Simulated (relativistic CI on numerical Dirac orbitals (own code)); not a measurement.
**Electric-dipole transitions in At XXX**

Computed by Dirac-Coulomb-Breit CI, separate exchange-only KLI orbitals for each configuration, a model potential for QED, unscaled Slater integrals (own radial code, finite nucleus).

CI space (outside the closed core [Ar] 3d10): 4s²4p⁶4d¹⁰4f¹⁰, 4s²4p⁶4d¹⁰4f⁹5s, 4s²4p⁶4d⁹4f¹¹, 4s²4p⁶4d¹⁰4f⁸5s², 4s²4p⁶4d¹⁰4f⁹5p, 4s²4p⁶4d⁸4f¹², 4s²4p⁶4d¹⁰4f⁸5s5p, 4s²4p⁵4d¹⁰4f¹¹, 4s²4p⁶4d⁹4f¹⁰5s, 4s4p⁶4d¹⁰4f¹¹, 4s²4p⁶4d¹⁰4f⁹6s, 4s²4p⁴4d¹⁰4f¹², 4p⁶4d¹⁰4f¹², 4s4p⁶4d⁹4f¹², 4s4p⁵4d¹⁰4f¹². Levels of other configurations are missing.

| λ vac (Å) | Lower | Upper | A (s⁻¹) | log gf | S velocity/length |
| --- | --- | --- | --- | --- | --- |
| 77.302 | 4s²4p⁶4d¹⁰4f¹⁰ ⁵I8 [1] | 4s²4p⁶4d¹⁰4f⁹5s ⁵K°9 [257] | 1.00e+06 | -4.77 | 0.47 |
| 79.943 | 4s²4p⁶4d¹⁰4f¹⁰ ⁵I8 [1] | 4s²4p⁶4d¹⁰4f⁹5s ³K°8 [195] | 3.24e+05 | -5.28 | 0.56 |
| 80.243 | 4s²4p⁶4d¹⁰4f¹⁰ ³M10 [22] | 4s²4p⁶4d¹⁰4f⁹5s ³M°10 [370] | 3.19e+06 | -4.19 | 0.56 |
| 80.890 | 4s²4p⁶4d¹⁰4f¹⁰ ³H6 [5] | 4s²4p⁶4d¹⁰4f⁹5s ³I°7 [251] | 6.87e+05 | -5.00 | 0.94 |
| 81.031 | 4s²4p⁶4d¹⁰4f¹⁰ ³F4 [6] | 4s²4p⁶4d¹⁰4f⁹5s ³F°4 [267] | 1.32e+06 | -4.93 | 0.81 |
| 81.523 | 4s²4p⁶4d¹⁰4f¹⁰ ⁵I7 [4] | 4s²4p⁶4d¹⁰4f⁹5s ⁵K°8 [226] | 8.97e+05 | -4.82 | 0.39 |
| 81.688 | 4s²4p⁶4d¹⁰4f¹⁰ ³H6 [21] | 4s²4p⁶4d¹⁰4f⁹5s ³H°6 [336] | 1.27e+06 | -4.78 | 0.90 |
| 81.731 | 4s²4p⁶4d¹⁰4f¹⁰ ³H6 [5] | 4s²4p⁶4d¹⁰4f⁹5s ⁵G°6 [230] | 6.28e+05 | -5.09 | 0.92 |
| 83.725 | 4s²4p⁶4d¹⁰4f¹⁰ ⁵G6 [11] | 4s²4p⁶4d¹⁰4f⁹5s ⁵H°7 [240] | 1.11e+06 | -4.76 | 0.55 |
| 84.178 | 4s²4p⁶4d¹⁰4f¹⁰ ⁵I8 [1] | 4s²4p⁶4d¹⁰4f⁹5s ³K°8 [137] | 3.47e+05 | -5.20 | 0.27 |
| 84.182 | 4s²4p⁶4d¹⁰4f¹⁰ ³M9 [45] | 4s²4p⁶4d¹⁰4f⁹5s ³M°9 [356] | 1.86e+06 | -4.43 | 0.68 |
| 85.259 | 4s²4p⁶4d¹⁰4f¹⁰ ³G5 [2] | 4s²4p⁶4d¹⁰4f⁹5s ⁵H°5 [154] | 6.71e+05 | -5.09 | 0.77 |
| 85.306 | 4s²4p⁶4d¹⁰4f¹⁰ ³K7 [18] | 4s²4p⁶4d¹⁰4f⁹5s ³M°8 [235] | 7.90e+05 | -4.83 | 0.32 |
| 85.503 | 4s²4p⁶4d¹⁰4f¹⁰ ⁵G5 [24] | 4s²4p⁶4d¹⁰4f⁹5s ³K°6 [263] | 1.34e+06 | -4.72 | 0.28 |
| 85.692 | 4s²4p⁶4d¹⁰4f¹⁰ ³K8 [8] | 4s²4p⁶4d¹⁰4f⁹5s ³M°9 [187] | 8.97e+05 | -4.73 | 0.21 |
| 86.021 | 4s²4p⁶4d¹⁰4f¹⁰ ¹L8 [29] | 4s²4p⁶4d¹⁰4f⁹5s ³N°9 [273] | 1.25e+06 | -4.58 | 0.26 |
| 86.210 | 4s²4p⁶4d¹⁰4f¹⁰ ¹N10 [64] | 4s²4p⁶4d¹⁰4f⁹5s ¹M°9 [381] | 2.42e+06 | -4.29 | 0.22 |
| 87.207 | 4s²4p⁶4d¹⁰4f¹⁰ ⁵I7 [4] | 4s²4p⁶4d¹⁰4f⁹5s ⁵H°7 [140] | 5.95e+05 | -4.99 | 0.65 |
| 87.626 | 4s²4p⁶4d¹⁰4f¹⁰ ³H5 [49] | 4s²4p⁶4d¹⁰4f⁹5s ³K°6 [294] | 2.43e+06 | -4.44 | 0.73 |
| 88.571 | 4s²4p⁶4d¹⁰4f¹⁰ ³F2 [17] | 4s²4p⁶4d¹⁰4f⁹5s ³F°3 [176] | 1.65e+06 | -4.87 | 0.20 |
| 88.584 | 4s²4p⁶4d¹⁰4f¹⁰ ³D2 [3] | 4s²4p⁶4d¹⁰4f⁹5s ³D°3 [129] | 7.78e+05 | -5.19 | 0.64 |
| 88.925 | 4s²4p⁶4d¹⁰4f¹⁰ ⁵I5 [9] | 4s²4p⁶4d¹⁰4f⁹5s ⁵I°5 [147] | 1.70e+06 | -4.65 | 0.45 |
| 89.036 | 4s²4p⁶4d¹⁰4f¹⁰ ³G5 [28] | 4s²4p⁶4d¹⁰4f⁹5s ⁵G°5 [212] | 2.10e+06 | -4.56 | 0.25 |
| 89.086 | 4s²4p⁶4d¹⁰4f¹⁰ ³G5 [2] | 4s²4p⁶4d¹⁰4f⁹5s ⁵F°5 [122] | 1.16e+06 | -4.82 | 0.55 |
| 89.214 | 4s²4p⁶4d¹⁰4f¹⁰ ³I7 [33] | 4s²4p⁶4d¹⁰4f⁹5s ³I°7 [220] | 1.46e+06 | -4.58 | 0.29 |
| 89.258 | 4s²4p⁶4d¹⁰4f¹⁰ ⁵G5 [24] | 4s²4p⁶4d¹⁰4f⁹5s ³G°5 [194] | 1.84e+06 | -4.62 | 1.02 |
| 89.452 | 4s²4p⁶4d¹⁰4f¹⁰ ³D2 [3] | 4s²4p⁶4d¹⁰4f⁹5s ⁷H°2 [125] | 9.40e+05 | -5.25 | 1.26 |
| 89.631 | 4s²4p⁶4d¹⁰4f¹⁰ ¹N10 [64] | 4s²4p⁶4d¹⁰4f⁹5s ³O°10 [321] | 1.59e+06 | -4.40 | 0.34 |
| 90.225 | 4s²4p⁶4d¹⁰4f¹⁰ ³F4 [6] | 4s²4p⁶4d¹⁰4f⁹5s ³D°3 [129] | 1.55e+06 | -4.88 | 0.24 |
| 90.724 | 4s²4p⁶4d¹⁰4f¹⁰ ³F4 [7] | 4s²4p⁶4d¹⁰4f⁹5s ³D°3 [129] | 1.86e+06 | -4.79 | 0.95 |
| 91.210 | 4s²4p⁶4d¹⁰4f¹⁰ ⁵G5 [15] | 4s²4p⁶4d¹⁰4f⁹5s ⁷H°5 [143] | 1.51e+06 | -4.68 | 0.44 |
| 91.211 | 4s²4p⁶4d¹⁰4f¹⁰ ³G5 [2] | 4s²4p⁶4d¹⁰4f⁹5s ⁷H°5 [114] | 2.14e+06 | -4.53 | 0.88 |
| 91.808 | 4s²4p⁶4d¹⁰4f¹⁰ ³L9 [16] | 4s²4p⁶4d¹⁰4f⁹5s ³M°10 [138] | 1.26e+06 | -4.48 | 0.24 |
| 91.886 | 4s²4p⁶4d¹⁰4f¹⁰ ¹N10 [64] | 4s²4p⁶4d¹⁰4f⁹5s ³M°10 [270] | 2.68e+06 | -4.15 | 0.63 |
| 91.980 | 4s²4p⁶4d¹⁰4f¹⁰ ⁵I8 [1] | 4s²4p⁶4d¹⁰4f⁹5s ⁷H°8 [108] | 5.90e+05 | -4.90 | 0.76 |
| 92.763 | 4s²4p⁶4d¹⁰4f¹⁰ ³H6 [21] | 4s²4p⁶4d¹⁰4f⁹5s ⁵H°6 [144] | 9.86e+05 | -4.78 | 0.74 |
| 93.269 | 4s²4p⁶4d¹⁰4f¹⁰ ³M10 [22] | 4s²4p⁶4d¹⁰4f⁹5s ³L°9 [139] | 6.65e+05 | -4.78 | 1.23 |
| 93.401 | 4s²4p⁶4d¹⁰4f¹⁰ ³M10 [22] | 4s²4p⁶4d¹⁰4f⁹5s ³M°10 [138] | 1.50e+06 | -4.39 | 0.37 |
| 93.708 | 4s²4p⁶4d¹⁰4f¹⁰ ¹N10 [64] | 4s²4p⁶4d¹⁰4f⁹5s ¹O°11 [238] | 1.84e+06 | -4.25 | 0.33 |
| 94.142 | 4s²4p⁶4d¹⁰4f¹⁰ ³F4 [7] | 4s²4p⁶4d¹⁰4f⁹5s ⁷H°5 [114] | 9.20e+05 | -4.87 | 1.27 |
| 94.458 | 4s²4p⁶4d¹⁰4f¹⁰ ³F4 [7] | 4s²4p⁶4d¹⁰4f⁹5s ⁵F°4 [112] | 1.44e+06 | -4.76 | 1.11 |
| 95.045 | 4s²4p⁶4d¹⁰4f¹⁰ ¹L8 [29] | 4s²4p⁶4d¹⁰4f⁹5s ³L°9 [139] | 9.80e+05 | -4.60 | 0.28 |
| 95.575 | 4s²4p⁶4d¹⁰4f¹⁰ ¹N10 [64] | 4s²4p⁶4d¹⁰4f⁹5s ³M°10 [209] | 1.73e+06 | -4.30 | 0.76 |
| 96.902 | 4s²4p⁶4d¹⁰4f¹⁰ ⁵G6 [11] | 4s²4p⁶4d¹⁰4f⁹5s ⁷F°6 [111] | 9.27e+05 | -4.77 | 1.32 |
| 96.968 | 4s²4p⁶4d¹⁰4f¹⁰ ⁵G6 [11] | 4s²4p⁶4d¹⁰4f⁹5s ⁵F°5 [110] | 2.39e+06 | -4.43 | 0.35 |

Terms are leading LS components. Brackets give the number of a level in order of energy, since labels repeat. The list gives strong lines, with weight on those to low levels, among the lowest 400 of 9409 levels, so that lines to higher ones, which can be the strongest, are missing. Levels whose partners in the same complex of configurations lie outside the list can be far off, and so can their lines. Rates are taken at the computed energies, electric ones in the length gauge. A velocity-to-length ratio far from 1 marks an uncertain rate.

At this charge energies of transitions that change n are usually good to better than 1 %, and those within a shell (Δn = 0) to a few per cent. Terms inside the open d or f shell come out 10 to 20 % too wide with unscaled integrals.

LS names give the leading component of a level, which can be under half, so a name can repeat, a term be missing and a line seem to break the LS rules.

Time and hardware: the calculation behind this took 16 s on one thread (processor not recorded).
